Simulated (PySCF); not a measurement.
C6H5O, doublet, at a GFN2-xTB geometry. Base run: PySCF with DF-SVWN5/3-21G.

Input for PySCF:
```python
from pyscf import gto, scf, dft

mol = gto.Mole()
mol.atom = '''
    O    -2.267451    0.049008   -0.044075
    C    -0.908781    0.004792   -0.018629
    C    -0.287787   -1.249453   -0.087082
    C     1.070582   -1.276374   -0.060520
    C     1.886388   -0.185690    0.027263
    C     1.258750    1.055318    0.094719
    C    -0.121378    1.146733    0.071889
    H    -2.568753    0.963990    0.009024
    H    -0.899647   -2.134512   -0.157271
    H     2.961665   -0.263738    0.044608
    H     1.856819    1.952416    0.165402
    H    -0.597117    2.117824    0.124994
'''
mol.basis = '3-21g'
mol.charge = 0
mol.spin = 1
mol.verbose = 3
mol.build()

mf = dft.UKS(mol)
mf.xc = 'lda,vwn'
mf = mf.density_fit(auxbasis='def2-universal-jkfit')
mf.kernel()
```

Variants of this job, named by their change:

| change | basis functions | E (Eh) | HOMO (eV) | dipole (D) | core-seconds (rough) |
|---|---|---|---|---|---|
| base | 73 | -302.43960 | -5.19 | 2.52 | 8 |
| basis = STO-3G | 40 | -300.21127 | -2.93 | 2.13 | 5 |
| basis = pcseg-0 | 73 | -303.35358 | -5.49 | 2.64 | 9 |
| basis = 6-31G | 73 | -304.03007 | -5.19 | 2.48 | 9 |
| basis = LANL2DZ | 73 | -304.06713 | -5.40 | 2.75 | 10 |
| basis = def2-SV(P) | 108 | -303.88600 | -5.39 | 2.37 | 10 |
| basis = cc-pVDZ | 123 | -304.12988 | -5.31 | 2.28 | 20 |
| basis = pcseg-1 | 123 | -304.06656 | -5.58 | 2.39 | 10 |
| basis = pc-1 | 123 | -304.07040 | -5.58 | 2.39 | 10 |
| basis = 6-31+G* | 136 | -304.11306 | -5.54 | 2.41 | 20 |
| basis = def2-SVPD | 183 | -303.92843 | -5.59 | 2.23 | 20 |
| basis = aug-cc-pVDZ | 206 | -304.15324 | -5.56 | 2.23 | 30 |
| basis = 6-311+G(2d,p) | 219 | -304.21886 | -5.60 | 2.31 | 40 |

Totals compare only among sets that treat the same electrons; sets with core potentials leave the core out.

Open shells are given as the SCF converged; they aren't shown to be the lowest states, and a large step between rows can be another state.
